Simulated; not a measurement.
The numbers below are computed, except where a source is named.
Numerical settings for the radium ion Ra3+, [Hg] 6p5. Code: a radial shooting solver on a logarithmic mesh with Libxc functionals. Model: Dirac Kohn-Sham, PBEsol, spin-unpolarised, spherical densities, finite nucleus; open shells fill j = l - 1/2 first; Fermi nuclear charge, rms radius 5.7211 fm. The defaults (mesh step 0.008 in ln r, mesh end at 40 bohr or more with all orbitals vanishing there, Anderson mixing 0.5 over 9 steps, residual threshold near 1e-9 with the energy settled to 1e-9 hartree or 1e-11 of itself, here a cap of 92 iterations) give E = -25030.628 hartree and 6p3/2 at -37.240 eV in 15 iterations. Run on one thread of a shared host, so times are rough (Arm Neoverse V1): 0.19 s of CPU time, 0.19 s wall, 15 iterations on 2259 mesh points. Changes against that run (0 stands for a change within the tolerance of the run):

setting                     iterations  converged  E (mhartree)  e(6p3/2) (meV)  CPU (s)
mesh step in ln r 0.02              15        yes      +0.00195               0     0.09
mesh step in ln r 0.012             15        yes             0               0     0.13
mesh step in ln r 0.08               2         no      diverged               -     0.02
mesh end (bohr) 400                 15        yes             0               0     0.19
mesh end (bohr) 8                   15        yes      +0.00259          +0.129     0.18
residual threshold 1e-16            92         no             0               0     0.54
residual threshold 1e-13            23        yes             0               0     0.23
mixing 1.5                          14        yes             0               0     0.18
linear mixing, mixing 1             92         no     +8.41e+05       +2.37e+04        3
linear mixing, mixing 0.05          92         no       +0.0402           -68.9     0.96
mixing history 3                    16        yes             0               0     0.19
iteration cap 3                      3         no         +69.1            -862     0.05

No run marked as converged misses the energy by more than 1 mhartree. A mesh that ends early acts as a hard wall.
